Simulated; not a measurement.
Species: Ra4+. Configuration: [Xe] 4f14 5d8 6s2 6p4 6d2 (not the ground configuration). Calculated with a radial shooting solver on a logarithmic mesh with Libxc functionals: Dirac Kohn-Sham, PBE, spin-unpolarised, spherical densities, finite nucleus; open shells fill j = l - 1/2 first; Fermi nuclear charge, rms radius 5.7211 fm.

Radial electron density D(r) = 4 pi r^2 rho(r):

r (bohr)  D(r) (e/bohr)
0.001641          34.74
0.002224          50.01
0.003014          69.38
0.004084          91.63
0.005491          112.9
0.007442          128.8
0.01009           133.3
0.01367           125.9
0.01838           117.7
0.02491           125.7
0.03376           152.7
0.04575           168.4
0.062             148.8
0.08336           135.4
0.113             158.1
0.1531            144.6
0.2075            98.77
0.279             108.8
0.3781            98.95
0.5124            50.75
0.6945            33.47
0.9412            21.87
1.265             10.86
1.715             6.671
2.324             3.161
3.15             0.7977
4.235            0.1029
5.739          0.004119

D(r) has 4 maxima, at r = 0.00954, 0.0450, 0.124, 0.315 bohr, and minima at 0.0193, 0.0795, 0.223 bohr, inside which lie 2.06, 10.97, 30.05 electrons.

Cost: the run behind this took 0.15 s of wall time on one thread of AMD EPYC 7R43. The host was shared with other jobs, which can slow a run.
